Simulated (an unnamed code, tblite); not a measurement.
Cost and result up the ladder for RhCl porphine (C20H12ClN4Rh) (38 atoms). Total charge 0; singlet. Geometry: r2SCAN-D4/def2-SVP.

Cartesian coordinates in Å:
```
C 1.942 -2.408 -2.969
C 2.984 -1.590 -2.638
C 2.491 -0.667 -1.644
C 3.253 0.324 -1.035
C 2.801 1.226 -0.078
C 3.612 2.247 0.539
C 2.812 2.904 1.430
C 1.511 2.285 1.360
C 0.414 2.657 2.129
C -0.850 2.079 2.076
C -1.975 2.486 2.882
C -3.017 1.668 2.550
C -2.531 0.760 1.540
C -3.286 -0.248 0.949
C -2.841 -1.133 -0.026
C -3.645 -2.170 -0.625
C -2.845 -2.828 -1.515
C -1.550 -2.194 -1.462
C -0.445 -2.583 -2.211
C 0.811 -1.987 -2.179
N 1.161 -0.913 -1.396
N -1.576 -1.152 -0.565
N -1.216 1.041 1.251
N 1.521 1.281 0.421
H 1.924 -3.230 -3.685
H 4.003 -1.596 -3.024
H 4.302 0.399 -1.333
H 4.662 2.427 0.306
H 3.066 3.737 2.085
H 0.557 3.475 2.839
H -1.954 3.299 3.607
H -4.033 1.668 2.944
H -4.321 -0.355 1.284
H -4.692 -2.357 -0.384
H -3.095 -3.670 -2.160
H -0.575 -3.435 -2.884
Rh -0.001 0.002 -0.002
Cl 0.621 -1.450 1.626
```

The unnamed code on 2 threads of AMD EPYC 7R13 on a shared host and a share (18 GiB) of an NVIDIA H100 80GB HBM3; xTB runs through tblite. Times are rough, summed over both states, and most runs start from the orbitals of an earlier one. No level here is sound enough to serve as a yardstick. The other state is a triplet at its own geometry.

In the def2 sets Rh takes a core potential; there is no spin–orbit coupling. The xTB rows come from tblite. B3LYP takes the VWN-RPA correlation. Correlated methods freeze 29 core orbitals; core or outer-core shells of Rh are correlated, in sets that lack core-valence functions. The rows differ in basis, and correlated rows in double-zeta sets carry the largest basis error. Single mean-field runs in def2-TZVP are fitted with def2-universal-jkfit.

Run but left out: HF/def2-SVP, MP2/def2-SVP (singlet: restricted singlet, unstable towards broken spin symmetry).

Correlated methods converge slowly with the basis, most of all in double-zeta sets.

xTB has no spin-polarisation term.

```csv
level,functions,wall time,triplet − singlet (eV),remarks
GFN2-xTB,126,–,1.27,–
GFN1-xTB,138,–,1.23,–
PBE-D4/def2-TZVP,893,19 s,0.89,restricted SCF unstable in HF (singlet)
r2SCAN-D4/def2-TZVP,893,26 s,0.83,restricted SCF unstable in HF (singlet)
B3LYP-D4/def2-TZVP (with forces),893,26 s,0.92,restricted SCF unstable in HF (singlet)
revPBE-D4/def2-TZVP,893,29 s,0.90,restricted SCF unstable in HF (singlet)
RPA@PBE/def2-SVP,445,31 s,0.89,–
PBE0-D4/def2-TZVP (with forces),893,31 s,0.94,restricted SCF unstable in HF (singlet)
r2SCAN0-D4/def2-TZVP,893,45 s,0.85,restricted SCF unstable in HF (singlet)
```
